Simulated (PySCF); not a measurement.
Members of one series of related molecules.

All values: PBE0/pcSseg-1 (PySCF) at GFN2-xTB geometries, gas phase, one conformer each.

Question: Rank by HOMO–LUMO gap, lowest first.
A. `CC[SiH2][Si](C)([SiH3])[SiH3]`
B. `C[Si]([SiH3])([SiH3])[SiH2]P`
C. `C[Si]([SiH3])([SiH3])[SiH2]C=O`
D. `CN[SiH2][Si](C)([SiH3])[SiH3]`
E. `C[Si]([SiH3])([SiH3])[SiH2]CCl`
F. `C=N[SiH2][Si](C)([SiH3])[SiH3]`

Answer: C (5.48 eV), D (5.96 eV), F (6.09 eV), B (6.47 eV), E (7.03 eV), A (7.27 eV).

Question: Rank by the highest IAO charge on any atom, highest value first.
A. `[SiH3][Si]([SiH3])(C)[SiH2]CCl`
B. `CN[SiH2][Si](C)([SiH3])[SiH3]`
C. `C[Si]([SiH3])([SiH3])[SiH2]P`
D. `C[Si]([SiH3])([SiH3])[SiH2]C=O`

Answer: B (+0.622 e), A (+0.471 e), D (+0.385 e), C (+0.303 e).

Question: Rank by dipole moment, highest first.
A. `[CH3:1][NH:2][SiH2:3][Si:4]([CH3:5])([SiH3:6])[SiH3:7]` with C1–N2–Si3–Si4 174°, N2–Si3–Si4–C5 171°
B. `[CH3:1][Si:2]([SiH3:3])([SiH3:4])[SiH2:5][CH:6]=[O:7]` with C1–Si2–Si5–C6 150°, Si2–Si5–C6–O7 -11°
C. `[CH3:1][Si:2]([SiH3:3])([SiH3:4])[SiH2:5][CH2:6][Cl:7]` with C1–Si2–Si5–C6 -163°, Si2–Si5–C6–Cl7 -47°
D. `[CH3:1][Si:2]([SiH3:3])([SiH3:4])[SiH2:5][PH2:6]` with C1–Si2–Si5–P6 -173°, Si2–Si5–P6–H -71° and -164°
E. `[CH3:1][CH2:2][SiH2:3][Si:4]([CH3:5])([SiH3:6])[SiH3:7]` with C1–C2–Si3–Si4 176°, C2–Si3–Si4–C5 59°

Answer: B (2.38 D), C (2.03 D), D (1.63 D), E (1.31 D), A (0.76 D).

All values together:

```csv
SMILES,formula,μ (D),HOMO (eV),LUMO (eV),lowest IAO charge (e),highest IAO charge (e),lowest Hirshfeld charge (e),highest Hirshfeld charge (e)
C[Si]([SiH3])([SiH3])[SiH2]P,CH13PSi4,1.63,-7.38,-0.90,-0.674 (C),+0.303 (Si),-0.211 (C),+0.209 (Si)
CC[SiH2][Si](C)([SiH3])[SiH3],C3H16Si4,1.31,-7.74,-0.47,-0.674 (C),+0.463 (Si),-0.210 (C),+0.240 (Si)
C[Si]([SiH3])([SiH3])[SiH2]C=O,C2H12OSi4,2.38,-7.07,-1.60,-0.674 (C),+0.385 (Si),-0.212 (C),+0.227 (Si)
C=N[SiH2][Si](C)([SiH3])[SiH3],C2H13NSi4,1.29,-7.00,-0.90,-0.679 (C),+0.620 (Si),-0.231 (N),+0.271 (Si)
CN[SiH2][Si](C)([SiH3])[SiH3],C2H15NSi4,0.76,-6.70,-0.74,-0.678 (C),+0.622 (Si),-0.247 (N),+0.269 (Si)
C[Si]([SiH3])([SiH3])[SiH2]CCl,C2H13ClSi4,2.03,-7.93,-0.90,-0.676 (C),+0.471 (Si),-0.212 (C),+0.234 (Si)
```

Conformers: `[CH3:1][Si:2]([SiH3:3])([SiH3:4])[SiH2:5][PH2:6]` with C1–Si2–Si5–P6 -173°, Si2–Si5–P6–H -71° and -164°; `[CH3:1][CH2:2][SiH2:3][Si:4]([CH3:5])([SiH3:6])[SiH3:7]` with C1–C2–Si3–Si4 176°, C2–Si3–Si4–C5 59°; `[CH3:1][Si:2]([SiH3:3])([SiH3:4])[SiH2:5][CH:6]=[O:7]` with C1–Si2–Si5–C6 150°, Si2–Si5–C6–O7 -11°; `[CH2:1]=[N:2][SiH2:3][Si:4]([CH3:5])([SiH3:6])[SiH3:7]` with C1–N2–Si3–Si4 -109°, N2–Si3–Si4–C5 -176°; `[CH3:1][NH:2][SiH2:3][Si:4]([CH3:5])([SiH3:6])[SiH3:7]` with C1–N2–Si3–Si4 174°, N2–Si3–Si4–C5 171°; `[CH3:1][Si:2]([SiH3:3])([SiH3:4])[SiH2:5][CH2:6][Cl:7]` with C1–Si2–Si5–C6 -163°, Si2–Si5–C6–Cl7 -47°.

Cost: 6 timed runs behind this (PBE0/pcSseg-1 NMR shielding; inputs of 19 to 23 atoms) took 46 s to 1.7 min of wall time each (median 70 s), on one thread of Arm Neoverse N1 or Arm Neoverse V1. The hosts were shared with other jobs.
